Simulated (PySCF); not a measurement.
Spectra and structures to be paired. Theory: TDDFT CAM-B3LYP/def2-SVPD, vertical, gas phase, core orbitals frozen in the response (PySCF). Geometries: GFN2-xTB; one conformer of each isolated species. Triplets are in the Tamm–Dancoff approximation. Ions are computed without counter-ions or solvent.

A. `O=Cc1c(C#C)pc(C)o1`
B. `C=C[C@@H]1C[c+]2cc21`
C. `Cc1n[nH]cc1S`
D. `O=C(Cl)c1ccc(Cl)cc1`
E. `N#CC1C[SiH2]C1`

Lowest singlet levels (six at most, fewer where fewer were computed) with oscillator strengths:

1. 350 nm (f 0.000); 280 nm (f 0.204); 267 nm (f 0.090); 260 nm (f 0.000); 234 nm (f 0.222); 217 nm (f 0.159); T1 2.75 eV
2. 397 nm (f 0.000); 291 nm (f 0.026); 256 nm (f 0.005); 222 nm (f 0.026); 208 nm (f 0.005); 202 nm (f 0.039); T1 2.29 eV
3. 246 nm (f 0.003); 218 nm (f 0.013); 213 nm (f 0.103); 198 nm (f 0.000); 187 nm (f 0.007); 185 nm (f 0.011); T1 4.34 eV
4. 175 nm (f 0.007); 167 nm (f 0.133); 162 nm (f 0.013); 160 nm (f 0.001); 160 nm (f 0.002); 155 nm (f 0.025); T1 6.36 eV
5. 268 nm (f 0.000); 249 nm (f 0.013); 245 nm (f 0.439); 204 nm (f 0.000); 199 nm (f 0.074); 191 nm (f 0.112); T1 3.51 eV

Task: Match each spectrum to its molecule.

Result: 1 = A, 2 = B, 3 = C, 4 = E, 5 = D.
- A: S1 at 3.54 eV, HOMO-2→LUMO (83%), HOMO-3→LUMO (10%); Löwdin shares by element: HOMO carbon 43% or more, phosphorus 15%, oxygen 9% or more (atoms not listed hold the other 33%); LUMO carbon 45% or more, oxygen 18% or more (atoms not listed hold the other 36%); HOMO -8.29 and LUMO -1.31 eV.
- B: S1 at 3.12 eV, HOMO-1→LUMO (94%); Löwdin shares by element: HOMO carbon 83% or more (atoms not listed hold the other 17%); LUMO carbon 87% or more; HOMO -13.70 and LUMO -6.55 eV.
- C: S1 at 5.04 eV, HOMO→LUMO (70%), HOMO→LUMO+3 (10%); Löwdin shares by element: HOMO sulfur 42%, carbon 31% or more, nitrogen 10% or more (atoms not listed hold the other 17%); LUMO sulfur 48%, hydrogen 28% or more, carbon 10% or more (atoms not listed hold the other 15%); HOMO -7.43 and LUMO 0.92 eV; point group Cs, 1 of its 6 listed states under f = 0.0005.
- D: S1 at 4.62 eV, HOMO-2→LUMO (85%), HOMO-2→LUMO+4 (9%); Löwdin shares by element: HOMO carbon 45% or more, chlorine 24% or more (atoms not listed hold the other 30%); LUMO carbon 44% or more, oxygen 16% (atoms not listed hold the other 39%); HOMO -9.08 and LUMO -1.45 eV; point group Cs, 2 of its 6 listed states under f = 0.0005.
- E: S1 at 7.08 eV, HOMO-1→LUMO (86%); Löwdin shares by element: HOMO (one of a set within 0.03 eV) carbon 53% or more, silicon 23%, hydrogen 4% or more (atoms not listed hold the other 19%); LUMO silicon 31%, carbon 21% or more, hydrogen 11% or more (atoms not listed hold the other 37%); HOMO -9.99 and LUMO 0.52 eV; point group Cs.

Time and hardware: 5 timed runs behind this (TDDFT CAM-B3LYP/def2-SVPD; inputs of 13 to 15 atoms) needed 24 to 84 s of wall time each (median 50 s), on one thread of various Arm Neoverse and Intel Xeon processors (where recorded). Some hosts were shared with other jobs.
